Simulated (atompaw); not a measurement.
## Pr (Z = 59) PAW (atompaw): all-electron and pseudo phase curves

| Item | Value |
| --- | --- |
| Element | Pr |
| Generator | atompaw 4.2.0.5 |
| Type | PAW |
| Functional | PBE |
| Relativity | scalar-relativistic |
| Frozen core | [Kr] 4d10 |
| Valence charge | 13 |
| Reference configuration | 4f2 5s2 5p6 5d1 6s2 6p0 |
| Partial waves | 5s (bound); 6s (bound); 5p (bound); 6p (bound, empty); 5d (bound); 5d channel at 2.4 Ry; 4f (bound); 4f channel at 4.4 Ry |
| Local potential | ultrasoft scheme with l = 4 at 0 Ry, radius 2.30 bohr |
| Core correction | smooth core density matched at 2.30 bohr |
| Augmentation charge | besselshape compensation charge, radius 2.80 bohr; PAW radius 3.00 bohr; waves and projectors: bloechl |

The phase is arctan(r·u′/u) with u = r·R(r), unwrapped; energies in Ry, scanned from -5 to 5 Ry. A pole is an energy at which the radial function vanishes at the test radius. The pseudo phase is shifted by a multiple of π to meet the all-electron one at the reference energy, and phase errors are pseudo minus all-electron; the curves can meet again beyond the range given. Levels narrower than the energy grid can be missing from the lists of poles.

Task: For each channel, where are the poles, and over which energies does the pseudopotential scatter like the atom?

Result:

```tsv
channel	radius (bohr)	reference energy (Ry)	poles, all-electron	poles, pseudo	unbroken range about the reference energy with phases within 0.05 rad	phase error 1 Ry above the reference energy (rad)
s	3.02	-0.28	-3.03, 2.60	-3.03, 2.12, 4.88	below 2.1	-0.019
p	3.02	-0.10	-1.57, 3.82	-1.57, 3.50	below 4.3	-0.012
d	3.02	-0.22	0.54	0.54	the whole range	-0.000
f	3.02	-0.46	-0.41, 3.15	-0.41, 3.14	below 1.2	-0.006
```

Phases in the s channel:

| E (Ry) | all-electron | pseudo |
| --- | --- | --- |
| -5.00 | 1.401 | 1.400 |
| -4.52 | 1.386 | 1.385 |
| -4.04 | 1.364 | 1.363 |
| -3.56 | 1.313 | 1.312 |
| -3.08 | -1.450 | -1.450 |
| -2.60 | -1.750 | -1.750 |
| -2.12 | -1.802 | -1.803 |
| -1.64 | -1.855 | -1.856 |
| -1.16 | -1.933 | -1.934 |
| -0.68 | -2.079 | -2.079 |
| -0.20 | -2.461 | -2.461 |
| 0.28 | -3.541 | -3.554 |
| 0.76 | -4.268 | -4.287 |
| 1.24 | -4.502 | -4.525 |
| 1.72 | -4.609 | -4.642 |
| 2.20 | -4.673 | -4.727 |
| 2.68 | -4.719 | -4.831 |
| 3.16 | -4.758 | -5.247 |
| 3.64 | -4.796 | -7.548 |
| 4.12 | -4.838 | -7.760 |
| 4.60 | -4.894 | -7.828 |

Time and hardware: the atompaw run behind this took 13 s (wall time) on one thread (processor not recorded).
